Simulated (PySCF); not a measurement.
NICS in isomers of C7H4ClNO.

Probes without a nucleus sit at each ring's centroid and 1 Å off its mean plane on both sides; NICS is minus the shielding there, NICSzz its component along the normal. Level: GIAO PBE0/pcSseg-1 (PySCF, non-relativistic, gas phase) on the GFN2-xTB geometries, one conformer each. Atom numbers follow the mapped SMILES.

Question: Order these rings by mean NICS(1)zz, lowest (most negative) first (ppm).
A. ring C4–C5–C6–O7–C8 in `[Cl:1][c:2]1[cH:3][c:4]2[cH:5][cH:6][o:7][c:8]2[cH:9][n:10]1`
B. ring C2–N3–O4–C5–C10 in `[Cl:1][c:2]1[n:3][o:4][c:5]2[cH:6][cH:7][cH:8][cH:9][c:10]12`
C. ring C2–C3–C4–C5–C6–C10 in `[Cl:1][c:2]1[cH:3][cH:4][cH:5][c:6]2[cH:7][n:8][o:9][c:10]12`

Answer: C (-28.9), A (-24.3), B (-23.3).

```csv
SMILES,ring,NICS(0),NICS(1),NICS(1)zz,HOMA,rms pucker (Å),ring atoms with four or more neighbours
Clc1cccc2cnoc12,6-membered carbocycle; formal bonds all aromatic,-10.8,-11.9,-28.9,0.96,0.00,0
Clc1cc2ccoc2cn1,5-membered ring with O; formal bonds all aromatic,-10.8,-10.2,-24.3,0.37,0.00,0
Clc1noc2ccccc12,5-membered ring with N and O; formal bonds all aromatic,-10.7,-10.3,-23.3,0.49,0.00,0
```

NICS(0) ties some rings at the printed digit and otherwise keeps the order. The isotropic NICS(1) gives another order. HOMA uses Krygowski's 1993 parameters. NICS(1) and NICS(1)zz are means over the two faces.

Time and hardware: 3 timed runs behind this (PBE0/pcSseg-1 NMR shielding; inputs of 14 atoms) took 25 s to 1.7 min of wall time each, on one thread of Arm Neoverse V2 (where recorded). Some hosts were shared with other jobs.
